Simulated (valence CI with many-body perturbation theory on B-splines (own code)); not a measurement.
**Fr82+: key properties**

Method: valence CI with perturbative core correlation (CI+MBPT): three valence electrons over a frozen Dirac-Fock core [He], a basis of 11 s, 11 p, 10 d, 8 f, 5 g, 2 h functions for each j, with the one-electron correlation potential Σ1, the two-electron term Σ2, the three-electron term Σ3, Breit, model QED; selected CI, second order for the rest, scaled by the run's own slope (own B-spline code, finite nucleus).

No measured spectrum was set against this ion. As an estimate, large intervals hold to a few tenths of a per cent, small ones and those within an open d or f shell to about a per cent.

Levels are named by their leading jj configuration (3d3/2^4 stands for four electrons in 3d with j = 3/2), which in mixed levels can hold well under half, so a name can repeat and another be missing.

Rates and lifetimes use the calculated energies. Strong lines usually hold to 10 to 20 %, long lifetimes can be off by a factor of two.

Q: What is the ground level?

A: (2s^2 2p1/2) J=1/2, composition 100 % 2s2.2p 2P°, g = 0.592.

Q: Where does the other parity begin?

A: At (2s 2p1/2^2) J=1/2, 364 eV.

Q: Name the longest-lived excited levels whose lifetime is computed, and their main decay.

A: (2s 2p1/2 2p3/2) J=5/2 at 3418 eV lives 67.5 ps, mostly by E1 to (2s^2 2p3/2) J=3/2; (2s 2p1/2^2) J=1/2 at 364 eV lives 24.6 ps, mostly by E1 to (2s^2 2p1/2) J=1/2.

Q: How well does LS coupling describe the low levels?

A: Among the lowest 20 levels the leading LS term, summed over configurations, holds 76 % on average. For single configurations the figures are 75 % in LS and 100 % in jj coupling. Terms mix most in the J = 1/2 level at 364 eV, where the leading one holds 47 %.

Q: Among levels below 24456 eV, which E1 lines absorb most strongly from the ground level?

A: to (2s^2 3d3/2) J=3/2 at 0.07384 nm, f = 0.516; to (2s 2p1/2 2p3/2) J=3/2 at 0.3528 nm, f = 0.234; to (2s 2p1/2 3p1/2) J=3/2 at 0.07721 nm, f = 0.189.

Q: What is the ionisation energy?

A: 27582 eV; NIST lists 27590 ± 170 eV (theoretical).

Cost: the calculation behind this took 94 s on one thread of Arm Neoverse V1. The host was shared with other jobs, which can slow a run.
